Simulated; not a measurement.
The numbers below are computed, except where a source is named.
Cl II, 16 electrons, occupied as [He] 2s2 2p4 3s2 3p4 4f2 (not the ground configuration). Code: a radial shooting solver on a logarithmic mesh with Libxc functionals. Model: Dirac Kohn-Sham, BLYP, spin-unpolarised, spherical densities, finite nucleus; open shells fill j = l - 1/2 first; Fermi nuclear charge, rms radius 3.3654 fm.

Normalised radial functions P(r) = r R(r) (large component), r in bohr:

```
   r/bohr * 3p1/2, o 3d3/2, + 3d5/2 (the largest magnitude, 0.934, reaches the edge; | marks zero, & curves that meet)
 0.006893                             &
 0.009121                             &
  0.01216                             &
   0.0161                             &
   0.0213                             &*
  0.02818                             &*
  0.03758                             & *
  0.04973                             &  *
  0.06579                             &    *
  0.08775                             &      *
   0.1161                             |&       *
   0.1536                             |&          *
   0.2049                             |  &          *
   0.2711                             |    &       *
   0.3587                             |       &*
   0.4746                             |*          &
    0.633                  *          |                &
   0.8376       *                     |                    &
    1.108  *                          |                      &
    1.478     *                       |                     &
    1.956             *               |                &
    2.588                      *      |          &
    3.451                           * |    &
    4.567                             * &
    6.042                             &
    7.995                             &
    10.66                             &
    14.11                             &
    18.67                             &
```

3p1/2: eigenvalue -43.603 eV, 1 radial node at r = 0.483 bohr, <r> = 1.35 bohr, 90 % of the charge inside 2.04 bohr. 3d3/2 (empty): eigenvalue -22.087 eV, 0 radial nodes, <r> = 1.51 bohr, 90 % of the charge inside 2.44 bohr. 3d5/2 (empty): eigenvalue -22.062 eV, 0 radial nodes, <r> = 1.51 bohr, 90 % of the charge inside 2.44 bohr.

Timing: the run behind this took 0.26 s of wall time on one thread (processor not recorded).
